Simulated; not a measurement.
The radium ion Ra33+, configuration [Kr] 4d10 4f9.

All-electron calculation, scalar-relativistic Kohn-Sham, r2SCAN, spin-polarised, spherical densities, finite nucleus; open shells are filled with parallel spins first (spin-orbit coupling, left out, can overturn this in heavy ions); meta-GGA in the generalised Kohn-Sham scheme; Fermi nuclear charge, rms radius 5.7211 fm. Program: a radial shooting solver on a logarithmic mesh with Libxc functionals.

Energy parts (eV):
part                       energy
total                  -664233.05
kinetic                 769228.56
electron-nucleus      -1608002.35
Hartree                 185229.67
exchange-correlation    -10688.93

Orbitals (lengths in bohr, moments of r in powers of bohr; r(90%) holds 90 % of the orbital's charge):
| orbital | occ. | eigenvalue (eV) | r(90%) | <r> | <1/r> | <r^2> |
|---|---|---|---|---|---|---|
| 1s up | 1 | -105372.1 | 0.0269 | 0.01456 | 113.5 | 0.0002963 |
| 1s down | 1 | -105372.1 | 0.0269 | 0.01456 | 113.5 | 0.0002963 |
| 2s up | 1 | -20313.48 | 0.0954 | 0.06118 | 26.74 | 0.004450 |
| 2s down | 1 | -20313.35 | 0.0954 | 0.06118 | 26.75 | 0.004450 |
| 2p up | 3 | -17297.22 | 0.0922 | 0.05638 | 22.84 | 0.003895 |
| 2p down | 3 | -17297.06 | 0.0922 | 0.05638 | 22.84 | 0.003894 |
| 3s up | 1 | -5881.158 | 0.231 | 0.1574 | 9.919 | 0.02837 |
| 3s down | 1 | -5872.352 | 0.231 | 0.1573 | 9.932 | 0.02832 |
| 3p up | 3 | -5029.287 | 0.240 | 0.1606 | 8.805 | 0.02992 |
| 3p down | 3 | -5020.131 | 0.240 | 0.1604 | 8.818 | 0.02985 |
| 3d up | 5 | -4238.950 | 0.225 | 0.1458 | 8.200 | 0.02484 |
| 3d down | 5 | -4231.978 | 0.225 | 0.1456 | 8.211 | 0.02475 |
| 4s up | 1 | -2220.161 | 0.477 | 0.3350 | 4.428 | 0.1263 |
| 4s down | 1 | -2208.003 | 0.478 | 0.3356 | 4.415 | 0.1267 |
| 4p up | 3 | -1929.904 | 0.510 | 0.3549 | 3.981 | 0.1426 |
| 4p down | 3 | -1918.594 | 0.511 | 0.3556 | 3.968 | 0.1431 |
| 4d up | 5 | -1623.401 | 0.531 | 0.3622 | 3.649 | 0.1502 |
| 4d down | 5 | -1611.929 | 0.532 | 0.3632 | 3.636 | 0.1510 |
| 4f up | 7 | -1304.055 | 0.526 | 0.3470 | 3.365 | 0.1382 |
| 4f down | 2 | -1290.606 | 0.528 | 0.3484 | 3.355 | 0.1395 |
| 5s up | 0 | -1110.534 | 0.867 | 0.6238 | 2.302 | 0.4335 |
| 5s down | 0 | -1104.082 | 0.871 | 0.6260 | 2.292 | 0.4366 |
| 5p up | 0 | -996.7891 | 0.930 | 0.6663 | 2.102 | 0.4960 |
| 5p down | 0 | -991.0200 | 0.933 | 0.6690 | 2.091 | 0.5000 |

The highest occupied level is 4f down at -1290.6 eV. Summed over all electrons, <r^2> = 4.379 bohr^2, which gives a Langevin (diamagnetic) susceptibility term of -3.47 x 10^-6 cm^3/mol. The density falls to 0.001 e/bohr^3 at r = 1.10 bohr.

The calculation behind this needed 0.22 s of wall time on one thread (processor not recorded).
